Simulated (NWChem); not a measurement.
```
                      SMILES    formula       geometry optimised at
-  -------------------------  ---------  --------------------------
A            [F][Sb]([F])[F]       SbF3               PBE0/def2-SVP
B  [NH]=[Mo](=[O])([OH])[Cl]  MoNH2O2Cl               PBE0/def2-SVP
C            C(O)(=O)[SiH2]O    CH4O3Si  B3LYP/6-31G* (spherical d)
D                  CCB(CC)CC     C6H15B               PBE0/def2-SVP
```

Task: Rank by dipole moment, lowest first, as NWChem gives it at PBE/def2-SVP; def2 core potentials past Kr. Flexible species stand in one conformer each, which need not be the lowest.

Result: D (0.12 D), C (1.79 D), B (3.17 D), A (3.54 D)
